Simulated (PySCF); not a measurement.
A GIAO shielding run with PySCF (density fitting, non-relativistic, gas phase) on SMILES C#CCCCC#N, C6H7N:

```
$ OMP_NUM_THREADS=1 python probes_run.py task.json out

{"job": {"kind": "nmr", "xc": "KT3", "basis": "pcSseg-2", "pop": false}, "charge": 0, "multiplicity": 1}
C     -2.635824     0.622708     0.043211
C     -1.703094    -0.101399     0.259057
C     -0.549946    -0.954975     0.490325
C      0.549630    -0.748388    -0.551501
C      1.114136     0.671976    -0.547008
C      1.762675     0.997105     0.713864
N      2.268499     1.221188     1.721666
H     -3.471028     1.257156    -0.137254
H     -0.866802    -2.001816     0.479986
H     -0.151025    -0.758659     1.491551
H      1.355019    -1.462272    -0.364521
H      0.151563    -0.952461    -1.547834
H      1.843887     0.797061    -1.350674
H      0.310412     1.394583    -0.716879
```

Hardware: 1 thread of an Intel Xeon Platinum 8375C, shared host.

Problem. How large is the calculation?

Solution. 50 electrons, 350 basis functions and 903 auxiliary functions.

Problem. How long does it take, and how much memory does it need?

Solution. 93 s of wall time, with 16 SCF cycles; peak memory 1.2 GiB. Times on a shared host scatter by some tens of per cent.

Problem. And these other runs on the same molecule and hardware: GIAO shielding at B97-2/pcSseg-2; GIAO shielding at PBE0/pcSseg-2; GIAO shielding at wB97X-D/pcSseg-2?

Solution. B97-2/pcSseg-2: 350 functions, 58 s; PBE0/pcSseg-2: 350 functions, 78 s; wB97X-D/pcSseg-2: 350 functions, 83 s.
